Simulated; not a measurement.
Reactions of `[NH2][GeH2][OH]`.

Calculated with an electronic-structure code (gas phase, PBE0-D4/def2-TZVP geometries, no zero-point term in ΔE). CCSD(T)/CBS is the MP2 limit (def2-TZVPP, def2-QZVPP) plus CCSD(T) − MP2 in def2-TZVPP, frozen cores. This one scheme is used for every species, atoms too. Functionals use def2-TZVPP. B3LYP here is the variant with VWN-RPA as its local correlation; programs differ in this. No spin–orbit coupling; open shells (•) take unrestricted orbitals. Spin–orbit coupling would lower the free atoms: a little for O; clearly for Ge. For Ge outer-core shells are correlated without core-valence functions, so the limit isn't a true one: a few kJ/mol of doubt a bond, and 10 to 20 or more in all where bonds break to atoms. Scalar relativity is left out up to krypton. One conformer a species, not always the lowest.

```
                                                          reaction  B3LYP-D4 (kcal/mol)  CCSD(T)/CBS(def2) (kcal/mol)
              `[NH2][GeH2][OH]` + CH₃NH₂ → `C[NH][GeH2][OH]` + NH₃                 -2.4                          -2.5
                          `[NH2][GeH2][OH]` → H₂ + `[NH2][Ge][OH]`                  6.9                          11.3
     `[NH2][GeH2][OH]` + `O[SiH2]O` → `O[SiH2][O][GeH2][OH]` + NH₃                -12.0                         -11.4
                `[NH2][GeH2][OH]` + NH₃ → `[NH2][GeH2][NH2]` + H₂O                  5.7                           4.6
                               `[NH2][GeH2][OH]` → `[GeH2]` + `NO`                 97.5                         104.8
                            `[NH2][GeH2][OH]` → `[NH2][GeH]` + H₂O                 22.9                          26.4
`[NH2][GeH2][OH]` + `N[SiH](O)F` → `[NH2][GeH2][O][SiH](N)F` + H₂O                 -7.6                          -7.6
                        `[NH2][GeH2][OH]` → H• + `[NH][GeH2][OH]`•                112.1                         116.5
                          `[NH2][GeH2][OH]` → Ge• + 5 H• + N• + O•                602.8                         609.2
   `[NH2][GeH2][OH]` + `N[SiH2]N` → `N[SiH2][NH][GeH2][NH2]` + H₂O                  2.1                           0.7
```

Largest T1 diagnostic: 0.015, for `[NH2][GeH]`.

Wall times of runs on species here (2 to 14 atoms): PBE0-D4/def2-TZVPP single point (18 runs), 0.05 to 6 s each on 2 to 4 threads, plus one NVIDIA H100 GPU for 2 of the runs; PBE0-D4/def2-TZVP relaxation (18 runs), 0.15 to 57 s each on 2 to 4 threads, plus one NVIDIA H100 GPU for 3 of the runs; CCSD(T)/def2-QZVPP single point (8 runs), 0.15 to 65 s each on 2 threads, plus one NVIDIA H100 GPU for 3 of the runs; PBE0-D4/def2-TZVP vibrational analysis (14 runs), 0.15 to 89 s each on 2 to 4 threads. They ran on various AMD EPYC and Arm Neoverse processors (where recorded). Some hosts and some GPUs were shared, so the times are rough. The program was a development build.
